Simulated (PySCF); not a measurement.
# Badger's rule along the sixth-period p block: bonds to Al

CCSD(T) in PySCF with def2-SVPD on every atom (core potentials on Tl, Pb, Bi, At), for the lowest determinant that a PBE0 search found; no spin–orbit coupling. Badger's rule says that Re = d + c·k^(−1/3) for bonds between atoms of fixed rows.

```csv
molecule,state (unpaired electrons),Re (Å),k (mdyn/Å)
AlAt,singlet (closed shell),2.663,1.14
AlPb,"quartet (σ ↑, π ↑↑)",2.741,?
AlBi,triplet (π ↑↑),2.851,?
AlTl,"triplet (σ ↑, π ↑)",2.937,0.458
```

Problem. Fix c and d from AlAt and AlTl.

Solution. c = (2.937 − 2.663)/(0.458^(−1/3) − 1.14^(−1/3)) = 0.806, d = 2.663 − c·1.14^(−1/3) = 1.892 Å.

Problem. Predict k of the others and set the computed values beside them.

Solution. 

| molecule | k by the rule | k computed | difference (%) |
| --- | --- | --- | --- |
| AlPb | 0.854 | 0.819 | 4 |
| AlBi | 0.593 | 0.732 | -19 |

The rule misses by 12 % on average; it knows nothing of spin state or of how ionic a bond is, and both change along this series.

Correlated steps freeze 9 core orbitals. These are scalar-relativistic numbers at best; spin–orbit coupling would shift them, the dissociation energy most. States were picked by a PBE0 search and need not be the measured ground states.
